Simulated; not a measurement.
The numbers below are computed, except where a source is named.
At7+, 78 electrons, occupied as [Xe] 4f14 5d10. Level of theory: Dirac Kohn-Sham, PBE, spin-unpolarised, spherical densities, point nucleus (a radial shooting solver on a logarithmic mesh with Libxc functionals).

Spin-orbit splittings of the eigenvalues, e(l+1/2) - e(l-1/2), with zeta = 2 splitting/(2l+1) and mean radii in bohr:

shell  occ.  splitting (eV)  zeta (eV)  <r> j=l-1/2  <r> j=l+1/2
2p        6            2601       1734      0.05196      0.06126
3p        6           586.4      390.9       0.1559       0.1728
3d       10           123.3      49.30       0.1498       0.1548
4p        6           146.5      97.65       0.3632       0.3982
4d       10           27.31      10.93       0.3999       0.4108
4f       14           6.505      1.859       0.4145       0.4203
5p        6           30.14      20.09       0.8312       0.9133
5d       10           4.179      1.671        1.066        1.096
6p        0           6.249      4.166        1.855        2.000

Timing: the run behind this took 0.23 s on one thread (processor not recorded).
